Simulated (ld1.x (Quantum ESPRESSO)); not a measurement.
## iridium: RRKJ pseudisation with PBE, scalar-relativistic reference atom.

The input file (ld1.x (Quantum ESPRESSO) 7.5):

```
&input
   title='Ir', zed=77., rel=1, dft='PBE', iswitch=3,
   config='[Xe] 4f14 5d7 6s1.5 6p0',
   nld=4, rlderiv=2.15, eminld=-9.0, emaxld=5.0, deld=0.04
 /
 &inputp
   pseudotype=2, tm=.false., rho0=0.01, lloc=1,
   nlcc=.true., rcore=0.60,
   file_pseudopw='Ir.UPF', file_wfcaegen='ae.wfc', file_wfcncgen='nc.wfc', file_beta='beta', file_chi='chi'
 /
4
5S  1  0   2.00   0.00  1.30  1.30  0.0
5D  3  2   7.00   0.00  1.95  1.95  0.0
4F  4  3  14.00   0.00  0.65  0.65  0.0
5P  2  1   6.00   0.00  1.50  1.50  0.0
 &test
   configts(1)='4f14 5s2 5p6 5d7 6s1.5 6p0'
 /
```

Command:

```bash
ld1.x < Ir.in > Ir.out
```

The program printed (shortened: banner, matrices, multipoles, cross overlaps and the repeated all-electron block are left out):

```
[... start of the log left out ...]

      Wfc   5D  rcut= 1.927  Estimated cut-off energy=       63.09 Ry
      This function has    0 nodes for 0 < r <    1.927

      Wfc   4F  rcut= 0.658  Estimated cut-off energy=      684.47 Ry
      This function has    0 nodes for 0 < r <    0.658

       Warning: n=2, l=0 expected 1 nodes, found 2
       Setting wfc to zero for this iteration
       (This warning will only be printed once per wavefunction)

     ------------------- End of pseudopotential generation -------------------

     Computing logarithmic derivative in   2.14355

       Warning: n=4, l=3 expected 0 nodes, found 1
       Setting wfc to zero for this iteration
       (This warning will only be printed once per wavefunction)

       Warning: n=1, l=0 expected 0 nodes, found 1
       Setting wfc to zero for this iteration
       (This warning will only be printed once per wavefunction)

       Warning: n=3, l=2 expected 0 nodes, found 1
       Setting wfc to zero for this iteration
       (This warning will only be printed once per wavefunction)

     [... 2 repeated lines left out ...]
       (This warning will only be printed once per wavefunction)

 %%%%%%%%%%%%%%%%%%%%%%%%%%%%%%%%%%%%%%%%%%%%%%%%%%%%%%%%%%%%%%%%%%%%%%%%%%%%%%
     Error in routine run_pseudo (1):
     Errors in PS-KS equation
 %%%%%%%%%%%%%%%%%%%%%%%%%%%%%%%%%%%%%%%%%%%%%%%%%%%%%%%%%%%%%%%%%%%%%%%%%%%%%%

     stopping ...
```

The run stopped because the pseudo-atom solver did not find the valence states with the expected number of nodes, which is the usual sign of a ghost state.

The run took about 0.69 s on one core of a shared server CPU.
